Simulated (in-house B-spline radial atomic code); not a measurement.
# No III (No2+): [Kr] (4d3/2)3 (4d5/2)6 4f14 5s2 5p6 5d10 5f14 6s2 6p6 7s1 (with a hole in an inner shell)

Level of theory: Dirac-Hartree-Fock, average of the jj configuration, Fermi nucleus of rms radius 5.89892 fm; calculated with an all-electron radial atomic-structure program (B-spline basis).

Z_r = [3n² - l(l+1)]/(2<r>); Z_e = n√(-2ε); the last column is Slater's effective charge. Values are occupation-weighted means over j. An effective charge above Z reflects the relativistic contraction of the inner shells.

| shell | electrons | ε (eV) | <r> (bohr) | Z_r | Z_e | Slater |
| --- | --- | --- | --- | --- | --- | --- |
| 1s | 2 | -150450 | 0.01162 | 129.09 | 105.16 | 101.70 |
| 2s | 2 | -29528 | 0.04782 | 125.46 | 93.17 | 97.85 |
| 2p | 6 | -24235 | 0.04587 | 109.00 | 84.41 | 97.85 |
| 3s | 2 | -7821.8 | 0.1252 | 107.83 | 71.93 | 90.75 |
| 3p | 6 | -6345.3 | 0.1307 | 95.63 | 64.79 | 90.75 |
| 3d | 10 | -4973.1 | 0.1217 | 86.28 | 57.36 | 80.85 |
| 4s | 2 | -2184.5 | 0.2693 | 89.11 | 50.68 | 74.25 |
| 4p | 6 | -1687.9 | 0.2913 | 78.94 | 44.55 | 74.25 |
| 4d | 9 | -1170.6 | 0.3048 | 68.90 | 37.10 | 63.20 |
| 4f | 14 | -704.08 | 0.2922 | 61.60 | 28.77 | 52.45 |
| 5s | 2 | -543.28 | 0.5466 | 68.60 | 31.60 | 45.20 |
| 5p | 6 | -377.92 | 0.6141 | 59.44 | 26.35 | 45.20 |
| 5d | 10 | -196.93 | 0.7123 | 48.44 | 19.02 | 31.85 |
| 6s | 2 | -97.952 | 1.205 | 44.81 | 16.10 | 13.35 |
| 6p | 6 | -54.877 | 1.495 | 35.45 | 12.05 | 13.35 |
| 5f | 14 | -37.955 | 0.9732 | 32.37 | 8.35 | 20.45 |
| 7s | 1 | -20.474 | 3.146 | 23.37 | 8.59 | 4.20 |

The least bound orbital is 7s1/2 at -20.47 eV, and it is also the most diffuse (<r> = 3.146 bohr). The part-filled 4d shell lies below the filled 5f shell in orbital energy.

For the 1s electron the small component carries 16.3 % of the norm, the zero-frequency Breit interaction raises the level by 739.3 eV, self-energy by 541.2 eV, and vacuum polarisation lowers it by 159.3 eV.

Run time: the run behind this needed 2.8 s on one thread (processor not recorded).
